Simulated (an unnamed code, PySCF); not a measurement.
Dimer: SiH4 (SMILES [SiH4]) (first 5 atoms) with C2H6 (SMILES CC); geometry from B3LYP-D3(BJ)/def2-TZVP.
(charge 0, multiplicity 1):
```xyz
13

Si    -0.26225    -0.05829     0.21814
H     -0.04980     1.27412     0.82570
H     -1.64617    -0.50910     0.48458
H      0.69437    -1.02383     0.80310
H     -0.04378     0.02656    -1.24400
C      0.88817     0.25644     4.16169
C     -0.55955    -0.18338     3.96615
H      1.38439     0.42601     3.20442
H      1.46259    -0.49923     4.70115
H      0.94652     1.18545     4.73216
H     -1.13515     0.57190     3.42727
H     -1.05636    -0.35273     4.92347
H     -0.61902    -1.11340     3.39726
```

Quantity: the interaction energy.

Interaction energies are E(AB) − E(A) − E(B) at the monomers' geometry in the complex; basis-set methods are counterpoise corrected.

Correlated levels freeze the cores. CBS: X⁻³ extrapolation of the correlation energy, Hartree–Fock from the larger set.

Codes used: unnamed code (Gaussian orbitals); PySCF for the dispersion terms. Values without a source in brackets are computed.

Costs are ratios of core time to PBE/def2-TZVPPD (roughly 9 s), for whole runs (searches for the state included, and forces where a run took them) on one shared machine, so rough; each difference counts from -4.9 kJ/mol (MP2/CBS(aug-cc-pV(D+d)Z, aug-cc-pV(T+d)Z) + ΔCCSD(T)/aug-cc-pV(D+d)Z, a level with limits of its own).

```json
[
 {"level": "SVWN5/def2-TZVPPD", "basis functions": "292", "cost": "×0.7", "difference (kJ/mol)": "-3.5"},
 {"level": "PBE/def2-TZVPPD", "basis functions": "292", "cost": "×1", "difference (kJ/mol)": "4.4"},
 {"level": "BHLYP/def2-TZVPPD", "basis functions": "292", "cost": "×1", "difference (kJ/mol)": "6.1"},
 {"level": "BHLYP-D3(BJ)/def2-TZVPPD", "basis functions": "292", "cost": "×1", "difference (kJ/mol)": "-0.5"},
 {"level": "PBE0/def2-TZVPPD", "basis functions": "292", "cost": "×1", "difference (kJ/mol)": "4.5"},
 {"level": "PBE0-D3(BJ)/def2-TZVPPD", "basis functions": "292", "cost": "×1", "difference (kJ/mol)": "-0.8"},
 {"level": "MP2/aug-cc-pV(T+d)Z", "basis functions": "377", "cost": "×1", "difference (kJ/mol)": "0.5"},
 {"level": "r2SCAN/def2-TZVPPD", "basis functions": "292", "cost": "×2", "difference (kJ/mol)": "2.6"},
 {"level": "B3LYP/def2-TZVPPD", "basis functions": "292", "cost": "×2", "difference (kJ/mol)": "8.0"},
 {"level": "wB97X-V/def2-TZVPPD", "basis functions": "292", "cost": "×3", "difference (kJ/mol)": "0.1"},
 {"level": "wB97M-V/def2-TZVPPD", "basis functions": "292", "cost": "×3", "difference (kJ/mol)": "0.2"},
 {"level": "CCSD(T)/aug-cc-pV(D+d)Z", "basis functions": "168", "cost": "×10", "difference (kJ/mol)": "1.3"}
]
```

The unnamed code is a quantum-chemistry and plane-wave program.
